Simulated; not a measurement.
Abstraction of Br: AlHBr2 + GeH(CH3)2 → AlHBr + GeH(CH3)2Br

Species: AlHBr2 `[Br][AlH][Br]`, singlet; GeH(CH3)2, doublet; AlHBr `[AlH][Br]`, doublet; GeH(CH3)2Br, singlet. A radical takes Br: the energy is the difference in strength between the Al–Br bond broken and the Ge–Br bond made.

Shapes, held fixed at every level: PBE0-D4/def2-TZVP. Programs: an electronic-structure code. Electronic energies: no zero-point or thermal term.

```
               level                   kind  ΔE (kJ/mol)  less CCSD(T)/def2-TZVPP core time (sum over the molecules)
      MP2/def2-TZVPP    perturbation theory        +45.8                     -1.7                                  –
   PBE-D4/def2-TZVPP                    GGA        +40.4                     -7.1                               25 s
r2SCAN-D4/def2-TZVPP               meta-GGA        +47.3                     -0.2                               49 s
 B3LYP-D4/def2-TZVPP          global hybrid        +45.9                     -1.6                               46 s
  PBE0-D4/def2-TZVPP          global hybrid        +42.3                     -5.2                               34 s
     CCSD/def2-TZVPP  coupled cluster or CI        +48.9                     +1.4                                  –
  CCSD(T)/def2-TZVPP  coupled cluster or CI        +47.5                      0.0                             13 min
```

The highest level, CCSD(T)/def2-TZVPP, gives ΔE = +47.5 kJ/mol; the levels span +40.4 to +48.9. The column of differences is taken from that level and isn't an error. No measured value is set beside it here. Open shells run unrestricted. Relativity is left out for Br, Ge. Outer-core shells of Br, Ge are correlated in most correlated rows, in sets that cover them unevenly. Core time is wall time times threads, on shared x86 and Arm servers, and rough.

Run times: 23 timed runs behind this (inputs of 3 to 11 atoms) needed 1.4 s to 4.5 min of wall time each (median 5 s), on 2 to 4 threads of AMD EPYC 7R13 or Arm Neoverse V1 (where recorded), plus one NVIDIA H100 GPU for one of the runs. Of these: PBE-D4/def2-TZVPP single point (4 runs, 3 to 11 atoms), 1.4 to 5 s each on 2 to 4 threads; PBE0-D4/def2-TZVP vibrational analysis (3 runs, 3 to 10 atoms), 25 s to 1.7 min each on 2 to 4 threads. Each time covers all that its run computed. Some hosts and some GPUs were shared with other jobs. The program was a development build.
